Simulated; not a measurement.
Someone meant to run PBE/3-21G on Cl2Sb (SMILES [Cl][Sb][Cl]), doublet, geometry from GFN2-xTB (the spin is typed, not shown lowest) (all electrons, no relativity).

The input:
Input:
```yaml
crystal:
  periodic: [false, false, false]
  atoms:
    - {symbol: Sb, position_ang: [0.40500205, -0.02305416, 0.49689672]}
    - {symbol: Cl, position_ang: [0.72554758, 0.35536175, -1.81698212]}
    - {symbol: Cl, position_ang: [-1.94055374, -0.28619928, 0.32629196]}
basis:
  gaussian:
  orbitals: 3-21G.json
hamiltonian:
  xc: pbe
magnetization: {spin_polarized: true, initial_magnetization: 1}
```
The basis file holds 3-21G in the JSON format of the Basis Set Exchange.

Output, abridged:

```
Error: YAML parse error: error: line 8 column 11: `gaussian:` is empty; name the basis at `orbitals`, or remove the key
  --> <input>:8:11
   |
 6 |     - {symbol: Cl, position_ang: [-1.94055374, -0.28619928, 0.32629196]}
 7 | basis:
 8 |   gaussian:
   |           ^ `gaussian:` is empty; name the basis at `orbitals`, or remove the key
 9 |   orbitals: 3-21G.json
10 | hamiltonian:
   |
```

Task: What went wrong, and how is it mended?

Result: The block under gaussian lost its indent. The program stops before any SCF cycle: `Error: YAML parse error: error: line 8 column 11: 'gaussian:' is empty; name the basis at 'orbitals', or remove the key`. Mend: indent orbitals under gaussian.
Input:
```diff
   gaussian:
-  orbitals: 3-21G.json
+    orbitals: 3-21G.json
 hamiltonian:
```
The mended run converges to -7203.80331 Eh.
